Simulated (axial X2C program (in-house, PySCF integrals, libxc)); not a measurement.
FrH: from the spin-free to the two-component result

Computed with an axial X2C code built on PySCF integrals. Spin-free means the one-electron spin-free X2C Hamiltonian; two-component (2c) means X2C with spin–orbit coupling and atomic mean-field two-electron Coulomb and Gaunt terms, so the difference of the two also holds small scalar two-electron terms. Basis: Fr dyall-cv3z [16s18p12d6f1g], H dyall-v3z [6s2p1d] (cores contracted in-house); Gaussian nuclei, density fitting, unrestricted open shells. Masses: Fr 223.020 u, H 1.008 u.

Spin-free state: M_S = 0, Λ = 0 (closed shell); fragments Fr + H.

```csv
level,Re (Å),ωe (cm⁻¹),De (eV),μ (D)
PBE0,2.526,898.3,1.640,-7.33
HF,2.634,854.4,0.788,-9.20
MP2,2.532,912.5,1.403,n/a
CCSD,2.558,885.3,1.634,n/a
CCSD(T),2.551,888.2,1.634,n/a
B97-3,2.544,877.6,1.766,-7.60
```

Correlated methods: 10 electrons correlated (number of frozen shells: Fr 5 s, 4 p, 3 d, 1 f; H none), 228 virtual spin orbitals or spinors in MP2, 90 natural virtuals in coupled cluster.

Dipoles are positive if H is the positive end.

Two-component determinant lowest at the distance of the search:

Ω = 0 (closed shell); fragments Fr + H.

```
  level  Re (Å)  ωe (cm⁻¹)  De (eV)  μ (D)
   PBE0   2.515      906.0    1.653  -7.21
     HF   2.621      861.8    0.800  -9.03
    MP2   2.522      919.8    1.418    n/a
   CCSD   2.547      892.3    1.646    n/a
CCSD(T)   2.541      895.0    1.647    n/a
  B97-3   2.533      885.4    1.775  -7.45
```

Task: From the two tables, how do the constants change at the CCSD(T) level (2c against spin-free)?

Result: At the CCSD(T) level Re goes down by 0.010 Å and ωe increases by 6.8 cm⁻¹; De changes by 0.013 eV.

One determinant describes the state; a PBE0 search over occupations chose it and may have missed a lower one. The closed shell is kept restricted, so the energy runs too high when the bond is stretched far. De is counted from the lowest determinant-based energies of the atoms at the same level, without counterpoise correction. Coupled cluster ran in a truncated set of natural virtual spinors; the MP2 energy of the rest was added. (T) has no such correction and the atoms are truncated less, which lowers De at CCSD(T) by a hundredth of an eV or more.

Timing: 10 timed runs behind this (inputs of 2 atoms) needed 1.9 to 22 s of wall time each (median 4.1 s), on one thread of Arm Neoverse V1. The hosts were shared with other jobs, which can slow a run.
